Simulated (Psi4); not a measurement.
hexamethyldisilane (C6H18Si2), singlet, at a GFN2-xTB geometry. Base run: MP2/STO-3G run with Psi4.

Here is a job for Psi4.
```
memory 2 GB

molecule mol {
0 1
  C    -1.852504   -0.753413   -1.644915
  Si   -1.157515   -0.192529    0.048678
  C    -2.115429    1.384647    0.559338
  C    -1.594278   -1.556396    1.319491
  Si    1.157515    0.192529   -0.048678
  C     1.852504    0.753413    1.644915
  C     1.594278    1.556396   -1.319491
  C     2.115429   -1.384647   -0.559338
  H    -1.381223   -1.673396   -1.977708
  H    -1.677301   -0.002522   -2.409568
  H    -2.923368   -0.932337   -1.603007
  H    -3.186770    1.209602    0.605246
  H    -1.800503    1.736112    1.537357
  H    -1.947206    2.192305   -0.146790
  H    -2.664673   -1.736777    1.366778
  H    -1.116141   -2.497700    1.065405
  H    -1.265515   -1.283019    2.317692
  H     2.923368    0.932337    1.603007
  H     1.381223    1.673396    1.977708
  H     1.677301    0.002522    2.409568
  H     1.265515    1.283019   -2.317692
  H     1.116141    2.497700   -1.065405
  H     2.664673    1.736777   -1.366778
  H     1.800503   -1.736112   -1.537357
  H     1.947206   -2.192305    0.146790
  H     3.186770   -1.209602   -0.605246
}

set basis sto-3g
set reference rhf

energy('mp2')
print_variables()
```

The base run was repeated with changes; each row names its change, and settings that it needs were set with it.

| change | ΔE vs base (kcal/mol) | SCF-reference <S^2> | SCF cycles |
|---|---|---|---|
| base | 0.000 | 0.000 | 8 |
| reference = unrestricted | 0.000 | 0.000 | 8 |
| charge = 2; multiplicity = 1 | 465.2 | 0.000 | 10 |
| charge = -1; multiplicity = 2 | 222.8 | 0.751 | 12 |
| charge = 1; multiplicity = 4 | 398.8 | 3.771 | 30 |
| charge = 0; multiplicity = 3 | 213.5 | 2.002 | 12 |
| charge = 0; multiplicity = 5 | [?] | [?] | 25 |
| charge = 1; multiplicity = 2 | [?] | [?] | 12 |

Problem. What belongs in the gaps?

Solution. 
- charge = 0; multiplicity = 5, ΔE vs base (kcal/mol): 501.1
- charge = 0; multiplicity = 5, SCF-reference <S^2>: 6.017
- charge = 1; multiplicity = 2, ΔE vs base (kcal/mol): 162.0
- charge = 1; multiplicity = 2, SCF-reference <S^2>: 0.753

Open shells are given as the SCF converged; they aren't shown to be the lowest states, and a large step between rows can be another state.

All states are at the same geometry, so the differences are vertical. Another spin state of an ion may lie lower. Anions depend strongly on diffuse functions, and one that lies above the neutral species isn't bound at this level. A row whose <S^2> is well above S(S+1) is a mixture of spin states.
